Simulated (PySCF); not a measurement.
The same groups moved round the core (silole cyano). Gas-phase values, no solvent. Strings in code marks are SMILES.

The S1–T1 gap (TDA) from two functionals at the same geometries (B3LYP-D3(BJ)/def2-SVP), both in PySCF: PBE-D3(BJ)/def2-TZVP and B3LYP-D3(BJ)/def2-TZVP. B3LYP has the VWN-RPA correlation part, as in Gaussian. Excitations are Tamm–Dancoff values on a coarser integration grid. The basis has no diffuse functions, so Rydberg states are missing or too high.

```
species                PBE-D3(BJ)/def2-TZVP (eV)
---------------------  -------------------------
`N#CC1=CC=C[SiH2]1`                         1.79
`[SiH2]1C=C(C=C1)C#N`                       1.70
`N#C[SiH]1C=CC=C1`                          1.67
```

### Question
What does B3LYP-D3(BJ)/def2-TZVP give for each?

### Answer

- `N#CC1=CC=C[SiH2]1`: 1.90
- `[SiH2]1C=C(C=C1)C#N`: 1.86
- `N#C[SiH]1C=CC=C1`: 1.82
Over these rows, drawn at random from the members with no instability flagged (it was tested for open shells, ions and some series alone), PBE minus B3LYP-D3(BJ): mean -0.14 eV, from -0.16 eV to -0.11 eV.
